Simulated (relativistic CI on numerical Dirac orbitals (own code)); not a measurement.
**Sensitivity of the levels of Rn XV to α and to the nuclear radius**

These numbers are calculated, not measured: Dirac-Coulomb-Breit CI, KLI orbitals optimised for each configuration, derivatives by finite differences, unscaled Slater integrals, QED left out (own radial code, finite nucleus).

Configurations in the expansion (outside the closed core [Kr] 4d10 4f14): 5s2 5p6 5d4, 5s2 5p6 5d3 5f, 5s2 5p5 5d5, 5s2 5p6 5d3 6s, 5s2 5p6 5d2 6s2, 5s 5p6 5d5, 5s2 5p6 5d3 6d, 5s2 5p6 5d2 6p2. Levels of other configurations are missing.

With x = (α/α₀)² − 1 an excitation energy changes as ω = ω₀ + qx; K = 2q/ω₀ is the relative enhancement. Terms are leading LS components, so labels can repeat. The field-shift factor is F = δν/δ⟨r²⟩ for the transition from the lowest level.

Lowest level 5s2 5p6 5d4 3P_0.

```csv
Level,ω₀ (cm⁻¹),q (cm⁻¹),K,F (GHz/fm²)
5s2 5p6 5d4 5D_1,31013.9,43370,2.8,3.66
5s2 5p6 5d4 5D_2,47614.2,55410,2.33,4.62
5s2 5p6 5d4 3F_4,52142.8,44090,1.69,3.99
5s2 5p6 5d4 5D_3,54932.6,54090,1.97,4.52
5s2 5p6 5d4 5D_0,78001.8,82820,2.12,6.85
5s2 5p6 5d4 5D_4,82674.3,86030,2.08,7.71
5s2 5p6 5d4 3F_2,85506.0,73150,1.71,7.39
5s2 5p6 5d4 3G_3,86481.7,80490,1.86,7.05
5s2 5p6 5d4 3H_5,94151.8,84170,1.79,7.96
5s2 5p6 5d4 3P_1,96622.7,87050,1.8,8.35
5s2 5p6 5d4 3H_6,99877.1,85040,1.7,8.4
5s2 5p6 5d4 3G_4,105686.7,86570,1.64,7.41
5s2 5p6 5d4 3F_3,106759.6,82120,1.54,7
```

At this charge energies of transitions that change n are usually good to better than 1 %, and those within a shell (Δn = 0) to a few per cent. Terms inside the open d or f shell come out 10 to 20 % too wide with unscaled integrals. Levels and lines within the n = 5 or 6 shells can be off by up to 10 % or somewhat more, and those that change n by about 2 %, since core polarisation is missing.
